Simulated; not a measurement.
Values are calculated unless marked as measured or tabulated.
Hs I, 108 electrons, occupied as [Rn] 5f14 6d6 7s2.

Code: a radial shooting solver on a logarithmic mesh with Libxc functionals. Model: scalar-relativistic Kohn-Sham, LDA (Slater exchange, VWN5 correlation), spin-polarised, spherical densities, finite nucleus; open shells are filled with parallel spins first (spin-orbit coupling, left out, can overturn this in heavy ions); Fermi nuclear charge, rms radius 5.97 fm (estimated from 0.836 A^(1/3) + 0.57 fm); hard spherical wall at 3.5 bohr.

Energy parts (Ry):
| part | energy |
|---|---|
| total | -85007.9594 |
| kinetic | 109142.5037 |
| electron-nucleus | -223685.2471 |
| Hartree | 30769.7561 |
| exchange-correlation | -1234.9721 |

Orbitals (lengths in bohr, moments of r in powers of bohr; r(90%) holds 90 % of the orbital's charge):
1s up: occ. 1; eigenvalue (Ry) -12787.79; <r^4> 7.859e-08; r(90%) 0.0199; <1/r> 170.4
1s down: occ. 1; eigenvalue (Ry) -12787.79; <r^4> 7.859e-08; r(90%) 0.0199; <1/r> 170.4
2s up: occ. 1; eigenvalue (Ry) -2556.230; <r^4> 9.814e-06; r(90%) 0.0696; <1/r> 40.27
2s down: occ. 1; eigenvalue (Ry) -2556.221; <r^4> 9.814e-06; r(90%) 0.0696; <1/r> 40.27
2p up: occ. 3; eigenvalue (Ry) -1970.472; <r^4> 0.00001108; r(90%) 0.0717; <1/r> 29.84
2p down: occ. 3; eigenvalue (Ry) -1970.464; <r^4> 0.00001108; r(90%) 0.0717; <1/r> 29.84
3s up: occ. 1; eigenvalue (Ry) -676.9188; <r^4> 0.0003474; r(90%) 0.169; <1/r> 14.49
3s down: occ. 1; eigenvalue (Ry) -676.9149; <r^4> 0.0003474; r(90%) 0.169; <1/r> 14.49
3p up: occ. 3; eigenvalue (Ry) -519.7258; <r^4> 0.0004878; r(90%) 0.185; <1/r> 11.65
3p down: occ. 3; eigenvalue (Ry) -519.7218; <r^4> 0.0004877; r(90%) 0.185; <1/r> 11.65
3d up: occ. 5; eigenvalue (Ry) -416.4620; <r^4> 0.0003892; r(90%) 0.175; <1/r> 10.55
3d down: occ. 5; eigenvalue (Ry) -416.4559; <r^4> 0.0003892; r(90%) 0.175; <1/r> 10.55
4s up: occ. 1; eigenvalue (Ry) -188.1357; <r^4> 0.006549; r(90%) 0.350; <1/r> 6.350
4s down: occ. 1; eigenvalue (Ry) -188.1285; <r^4> 0.006549; r(90%) 0.350; <1/r> 6.350
4p up: occ. 3; eigenvalue (Ry) -137.1752; <r^4> 0.01021; r(90%) 0.392; <1/r> 5.265
4p down: occ. 3; eigenvalue (Ry) -137.1682; <r^4> 0.01021; r(90%) 0.392; <1/r> 5.265
4d up: occ. 5; eigenvalue (Ry) -97.86755; <r^4> 0.01243; r(90%) 0.413; <1/r> 4.725
4d down: occ. 5; eigenvalue (Ry) -97.85955; <r^4> 0.01243; r(90%) 0.413; <1/r> 4.725
4f up: occ. 7; eigenvalue (Ry) -60.22052; <r^4> 0.01164; r(90%) 0.408; <1/r> 4.375
4f down: occ. 7; eigenvalue (Ry) -60.21298; <r^4> 0.01164; r(90%) 0.408; <1/r> 4.376
5s up: occ. 1; eigenvalue (Ry) -45.96132; <r^4> 0.09785; r(90%) 0.685; <1/r> 2.995
5s down: occ. 1; eigenvalue (Ry) -45.94572; <r^4> 0.09786; r(90%) 0.685; <1/r> 2.995
5p up: occ. 3; eigenvalue (Ry) -29.14473; <r^4> 0.1750; r(90%) 0.794; <1/r> 2.480
5p down: occ. 3; eigenvalue (Ry) -29.12992; <r^4> 0.1749; r(90%) 0.794; <1/r> 2.480
5d up: occ. 5; eigenvalue (Ry) -15.10379; <r^4> 0.3138; r(90%) 0.921; <1/r> 2.105
5d down: occ. 5; eigenvalue (Ry) -15.08709; <r^4> 0.3126; r(90%) 0.920; <1/r> 2.105
5f up: occ. 7; eigenvalue (Ry) -2.26490; <r^4> 1.074; r(90%) 1.24; <1/r> 1.618
5f down: occ. 7; eigenvalue (Ry) -2.22752; <r^4> 1.038; r(90%) 1.23; <1/r> 1.625
6s up: occ. 1; eigenvalue (Ry) -6.85706; <r^4> 2.007; r(90%) 1.46; <1/r> 1.311
6s down: occ. 1; eigenvalue (Ry) -6.78377; <r^4> 1.970; r(90%) 1.45; <1/r> 1.318
6p up: occ. 3; eigenvalue (Ry) -2.71354; <r^4> 5.421; r(90%) 1.89; <1/r> 0.9935
6p down: occ. 3; eigenvalue (Ry) -2.58777; <r^4> 5.321; r(90%) 1.88; <1/r> 1.001
6d up: occ. 5; eigenvalue (Ry) 0.37015; <r^4> 16.22; r(90%) 2.53; <1/r> 0.6945
6d down: occ. 1; eigenvalue (Ry) 0.52794; <r^4> 16.34; r(90%) 2.53; <1/r> 0.6953
6f up: occ. 0; eigenvalue (Ry) 2.65502; <r^4> 31.83; r(90%) 2.87; <1/r> 0.5510
6f down: occ. 0; eigenvalue (Ry) 2.79393; <r^4> 32.27; r(90%) 2.87; <1/r> 0.5450
7s up: occ. 1; eigenvalue (Ry) 0.40279; <r^4> 27.62; r(90%) 2.78; <1/r> 0.5994
7s down: occ. 1; eigenvalue (Ry) 0.54449; <r^4> 27.93; r(90%) 2.79; <1/r> 0.5948
7p up: occ. 0; eigenvalue (Ry) 1.74041; <r^4> 34.86; r(90%) 2.92; <1/r> 0.5965
7p down: occ. 0; eigenvalue (Ry) 1.85639; <r^4> 35.20; r(90%) 2.92; <1/r> 0.5920
7d up: occ. 0; eigenvalue (Ry) 3.78038; <r^4> 35.77; r(90%) 2.99; <1/r> 0.6661
7d down: occ. 0; eigenvalue (Ry) 3.88601; <r^4> 35.83; r(90%) 3.00; <1/r> 0.6674

The highest occupied level is 7s down at 7.408 eV. Spin moment in Bohr magnetons: 4.

The calculation behind this needed 0.26 s on one thread (processor not recorded).
